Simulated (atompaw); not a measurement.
# LDA (PW92) PAW (atompaw) dataset for Am, scalar-relativistic all-electron reference.

The input file (atompaw 4.2.0.5):

```
Am 95
LDA-PW scalarrelativistic loggrid 2001 logderivrange -7 5 301
7 7 6 5 0 0
7 0 0
7 1 0
6 2 0
5 3 7
0 0 0
c
c
c
c
c
v
v
c
c
c
c
v
v
c
c
c
v
c
v
3
2.55 2.00 2.35 1.55
n
n
y
0.15
n
y
-0.2
n
custom rrkj vanderbiltortho besselshape
4 0 ultrasoft
2.20
2.55
1.90
2.55
2.55
2.50
1.05
2.55
PWSCFOUT
UPFDX 0.0125d0 UPFXMIN -7.d0 UPFZMESH 95.d0
END
```

Command:

```bash
atompaw < Am.input > Am.log
```

Output (summary file):

```
Completed calculations for Am (AE)

 Exchange-correlation type: LDA, Perdew-Wang correlation

 Radial integration grid is logarithmic
 r0 =   7.3182042E-05 h =   6.9522940E-03   n =      2001 rmax =   8.0000000E+01

 Scalar relativistic calculation

 AEatom converged in  33 iterations
   nz     =  95.00
   delta  =       2.508856070281E-15

 All Electron Orbital energies:
  n  l      occupancy      energy
  1  0      2.0000000E+00 -9.2301582E+03
  2  0      2.0000000E+00 -1.7480599E+03
  3  0      2.0000000E+00 -4.4655386E+02
  4  0      2.0000000E+00 -1.1652776E+02
  5  0      2.0000000E+00 -2.6966765E+01
  6  0      2.0000000E+00 -4.7650829E+00
  7  0      0.0000000E+00 -1.0971032E+00
  2  1      6.0000000E+00 -1.4345065E+03
  3  1      6.0000000E+00 -3.6027257E+02
  4  1      6.0000000E+00 -8.8401382E+01
  5  1      6.0000000E+00 -1.8103269E+01
  6  1      6.0000000E+00 -2.6997330E+00
  7  1      0.0000000E+00 -7.1099083E-01
  3  2      1.0000000E+01 -2.8939874E+02
  4  2      1.0000000E+01 -6.1491652E+01
  5  2      1.0000000E+01 -9.1716956E+00
  6  2      0.0000000E+00 -9.8294199E-01
  4  3      1.4000000E+01 -3.3411813E+01
  5  3      7.0000000E+00 -1.1977050E+00

 Total energy
   Total                    :   -60749.60534927132539

 ---
 Completed calculations for Am (SC)

 Exchange-correlation type: LDA, Perdew-Wang correlation

 Radial integration grid is logarithmic
 r0 =   7.3182042E-05 h =   6.9522940E-03   n =      2001 rmax =   8.0000000E+01

 Scalar relativistic calculation

 SCatom converged in   5 iterations
   nz     =  95.00
   delta  =       1.122151260514E-15

 Valence Electron Orbital energies:
  n  l      occupancy      energy
   6  0      2.0000000E+00 -4.7650829E+00
   7  0      0.0000000E+00 -1.0971032E+00
   6  1      6.0000000E+00 -2.6997330E+00
   7  1      0.0000000E+00 -7.1099083E-01
   6  2      0.0000000E+00 -9.8294199E-01
   5  3      7.0000000E+00 -1.1977050E+00

 Total energy
   Total                    :   -60749.60534929833375
   Valence                  :    -1108.18372962953026

 PAW parameters:
       lmax =            3
         rc =    2.5615522964397850
        irc =         1506
   rc_shape =    2.0082732619673211
    rc_vloc =    2.3565140428373694
    rc_core =    1.5527533512048866
   Vloc: Non norm-conserving form with l= 4;e=   0.0000E+00
   Projector type: RRKJ pseudization + Vanderbilt ortho.
   Bessel compensation charge shape zeroed at   2.0083E+00

 Number of basis functions     8
 No.   n  nodes  l      Energy         Cp coeff         Occ
  1    6    5    0   -0.4765083E+01 -0.5206735E+01  0.2000000E+01
  2    7    6    0   -0.1097103E+01 -0.5404667E+01  0.0000000E+00
  3    6    4    1   -0.2699733E+01 -0.6399544E+01  0.6000000E+01
  4    7    5    1   -0.7109908E+00 -0.1391853E+02  0.0000000E+00
  5    6    3    2   -0.9829420E+00  0.9410559E+02  0.0000000E+00
  6  999    4    2    0.1500000E+00  0.3993218E+01  0.0000000E+00
  7    5    1    3   -0.1197705E+01 -0.1266922E+00  0.7000000E+01
  8  999    2    3   -0.2000000E+00  0.3619512E+01  0.0000000E+00

 Eigenvalues of overlap operator (in the basis of projectors):
    1        1.34876575E-02
    2        1.13931593E-01
    3        1.96362589E-01
    4        3.53235612E-01
    5        1.01656392E+01
    6        2.21631177E+01
    7        3.82321218E+01
    8        2.89733503E+03

 Orbital leakage outside PAW augmentation regions
   orb  is_core?  %out_of_sphere
   1 0    T           0.00
   2 0    T           0.00
   3 0    T           0.00
   4 0    T           0.00
   5 0    T           0.00
   6 0    F           1.43
   7 0    F          80.10
   2 1    T          -0.00
   3 1    T           0.00
   4 1    T           0.00
   5 1    T           0.00
   6 1    F           8.79
   7 1    F          92.52
   3 2    T           0.00
   4 2    T           0.00
   5 2    T           0.01
   6 2    F          50.59
   4 3    T           0.00
   5 3    F           5.08

 Summary of PAW energies
   Total valence energy     :  -1108.18373460604903
   Smooth energy            :    172.01187550332432
   One center               :  -1280.19561010937332
   Smooth kinetic           :    114.20716296526983
   Vloc energy              :     37.61075300510478
   Smooth exch-corr         :    -30.49448354602084
   One-center xc            :   -940.30907727407362
```

The run took about 8.9 s on one core of a shared server CPU.
